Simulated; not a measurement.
A set of 12 reactions (group exchange), with CCSD(T)/CBS values in kJ/mol:

| reaction | ΔE |
| --- | --- |
| `B[CH2][Al]([OH])[Cl]` + `C#C` → `BCC#C` + `[OH][AlH][Cl]` | 64.2 |
| `[ZnH][SiH]1[SiH2][Te]1` + `CCO` → `O[CH2][ZnH]` + `C[SiH]1[SiH2][Te]1` | 59.1 |
| `CC[CH2][GeH3]` + `[F][InH2]` → `[F][InH][GeH3]` + `CCC` | -74.7 |
| `C#CCCCO` + `CC` → `C#CCCCCC` + H₂O | -51.7 |
| `Cl[SiH2][O][GeH3]` + `CC(C)=N` → `C[C](=N)[GeH3]` + `CO[SiH2]Cl` | 133.4 |
| `N#CC[BH][GaH2]` + `CC` → `CCCC#N` + `[BH2][GaH2]` | 48.0 |
| `OC(F)([SiH3])[SiH3]` + `CC(C)C` → `CC(C)(C)[SiH3]` + `OC(F)[SiH3]` | -11.4 |
| `NC(O)(F)S` + `[SiH3]Cl` → `OC(F)(S)[SiH2]Cl` + NH₃ | -3.6 |
| `COC(=O)CC(=O)C(F)(F)F` + `CC=O` → `CC(=O)CC(=O)C(F)(F)F` + `COC=O` | -4.8 |
| `[NH2][Ti]([NH2])([OH])[F]` + CH₄ → `[CH3][Ti]([NH2])([OH])[F]` + NH₃ | 92.0 |
| `N#CC[BH][GaH2]` + `C[SiH](F)F` → `C[Si](F)(F)C#N` + `C[BH][GaH2]` | -40.4 |
| `[NH]=[Nb]([OH])([Cl])[Cl]` + CH₄ → `[CH3][Nb](=[NH])([OH])[Cl]` + HCl | 194.8 |

Gas-phase electronic energies from the program, PBE0-D4/def2-TZVP geometries. CCSD(T)/CBS is the MP2 limit (def2-TZVPP, def2-QZVPP) plus CCSD(T) − MP2 in def2-TZVPP, frozen cores. This one scheme is used for every species. DFT in def2-TZVPP. B3LYP here is the variant with VWN-RPA as its local correlation; programs differ in this. def2 core potentials past Kr. For Ga, Ge, In, Nb, Te, Ti outer-core shells are correlated without core-valence functions, which leaves a few kJ/mol of doubt a bond. Scalar relativity is left out up to krypton. Each species was taken in one conformer, which may not be the lowest.

**Question.** Give the mean, mean absolute and largest difference (level minus CCSD(T)/CBS, kJ/mol) for: r2SCAN-D4, PBE0-D4, B3LYP-D4, ωB97X-V, PBE, r2SCAN, PBE0, B3LYP, HF/def2-TZVPP, MP2/def2-TZVPP, CCSD(T)/def2-TZVPP, HF/def2-QZVPP, SCS-MP2/def2-QZVPP, MP2/CBS(def2). (Best estimate.)

**Answer.** The program gave:
```csv
level,mean,mean absolute,largest
r2SCAN-D4,2.9,4.2,10.8
PBE0-D4,1.7,4.1,7.6
B3LYP-D4,1.8,4.8,12.5
ωB97X-V,2.0,4.0,11.1
PBE,1.4,6.5,17.3
r2SCAN,3.1,4.8,13.2
PBE0,2.3,5.6,13.7
B3LYP,2.6,7.2,22.5
HF/def2-TZVPP,6.6,12.1,30.3
MP2/def2-TZVPP,1.1,3.8,10.9
CCSD(T)/def2-TZVPP,1.4,1.9,5.9
HF/def2-QZVPP,6.5,12.1,29.8
SCS-MP2/def2-QZVPP,0.8,3.1,8.2
MP2/CBS(def2),-0.3,3.6,11.2
```

The largest T1 diagnostic in the set is 0.024, for `[NH2][Ti]([NH2])([OH])[F]` (customary mark 0.02).

CCSD(T)/CBS is a level of theory with its own doubt, and the functionals carry their triple-zeta basis error, so these figures describe this set and don't rank the functionals.

Wall times of runs on species here (2 to 19 atoms): PBE0-D4/def2-TZVPP single point (44 runs), 0.2 to 11 s each on 2 to 4 threads, plus one NVIDIA H100 GPU for 4 of the runs; wB97X-V/def2-TZVPP single point (44 runs), 0.5 to 31 s each on 2 to 4 threads, plus one NVIDIA H100 GPU for 4 of the runs; MP2/def2-QZVPP single point (30 runs), 3.4 to 62 s each on 2 to 4 threads, plus one NVIDIA H100 GPU for 5 of the runs; PBE0-D4/def2-TZVP vibrational analysis (39 runs), 0.8 s to 7.6 min each on 2 to 4 threads, plus one NVIDIA H100 GPU for 3 of the runs. They ran on various AMD EPYC, Arm Neoverse and Intel Xeon processors (where recorded). Some hosts and some GPUs were shared with other jobs. The program was a development build.
